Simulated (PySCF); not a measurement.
Compound: Zr(C5H4Cl)Cl3, C₅H₄Cl₄Zr (singlet state).
Bonds: Zr1–C2, Zr1–C4, Zr1–C5, Zr1–C6, Zr1–C7, Zr1–Cl12, Zr1–Cl13, Zr1–Cl14, C2–Cl3, C2–C4, C2–C7, C4–C5, C5–C6, C6–C7. Hydrogens: H8 on C4; H9 on C5; H10 on C6; H11 on C7.

Computed by this run: PySCF, PBE0-D3(BJ)/def2-SVP geometry optimisation, gas phase, def2 core potentials past Kr; density fitting, grid level 1; the optimiser is geomeTRIC in internal coordinates, started from a GFN2-xTB structure with every atom displaced at random (about 0.03 Å).

Geometry at step 4:
```
atom  x, y, z in Å
Zr1     0.1210   -0.0721   -1.3146
C2      0.5683   -0.9493    0.9351
Cl3     1.4973   -2.3759    0.6317
C4     -0.8734   -0.8784    0.8414
C5     -1.2086    0.4926    0.8108
C6     -0.0161    1.2492    0.8529
C7      1.0842    0.3612    0.9389
H8     -1.5223   -1.7461    0.7468
H9     -2.2225    0.8723    0.6762
H10     0.0274    2.3347    0.7780
H11     2.1427    0.6200    0.9180
Cl12    2.2871    0.2227   -2.1773
Cl13   -0.9687    1.7472   -2.3038
Cl14   -0.9359   -1.9219   -2.2908
```

**Question.** Give the atomic forces at this geometry.

**Answer.** 
| atom | Fx (eV/Å) | Fy (eV/Å) | Fz (eV/Å) |
| --- | --- | --- | --- |
| Zr1 | -0.248 | 0.464 | 0.384 |
| C2 | -1.020 | -0.261 | -0.530 |
| Cl3 | -0.067 | 0.068 | 0.372 |
| C4 | 1.177 | -0.293 | -0.013 |
| C5 | -0.082 | -0.297 | -0.309 |
| C6 | -0.081 | 0.089 | -0.077 |
| C7 | 0.288 | 0.205 | -0.131 |
| H8 | -0.132 | 0.047 | 0.102 |
| H9 | 0.071 | 0.110 | 0.113 |
| H10 | 0.099 | 0.013 | 0.095 |
| H11 | -0.057 | 0.036 | 0.125 |
| Cl12 | 0.163 | -0.121 | 0.035 |
| Cl13 | -0.089 | 0.073 | -0.092 |
| Cl14 | -0.024 | -0.133 | -0.074 |

The largest, 1.21 eV/Å, acts on C4 (C2 within 3 % of it); the rms over all components is 0.308 eV/Å. The forces sum to zero within rounding, as they must for an isolated molecule in no field.

**Question.** Give the force on C4 in Eh/bohr and in nN.

**Answer.** 1.213 eV/Å ÷ 51.422 = 0.02358 Eh/bohr, and 1.213 eV/Å × 1.602 = 1.94 nN.

**Question.** How far is this geometry from the end of the optimisation?

**Answer.** 0.158 eV above it, and 0.106 Å rms away after alignment. The bonds farthest from their final lengths, with half the difference of the two atoms' forces along the bond (positive lengthens):

| bond | now (Å) | final (Å) | force along bond (eV/Å) |
| --- | --- | --- | --- |
| Zr1–C5 | 2.570 | 2.487 | -0.41 |
| Zr1–C6 | 2.542 | 2.487 | -0.30 |
| Zr1–C2 | 2.456 | 2.506 | -0.36 |
| C2–C4 | 1.446 | 1.416 | -1.11 |
| C2–Cl3 | 1.729 | 1.713 | +0.04 |
| Zr1–C7 | 2.489 | 2.504 | -0.15 |

The angle farthest from its final value is Zr1–C2–Cl3, 103.4° against 118.1°.

Of the 6 listed bonds off by 0.010 Å or more, this force points towards the final length in 3.

The cost below is that of the whole optimisation. The run took 9.8 min wall on one thread, Arm Neoverse V1 (aarch64), shared host with 32 logical CPUs at a one-minute load of 23, and the process peaked at 1.1 GiB of memory.
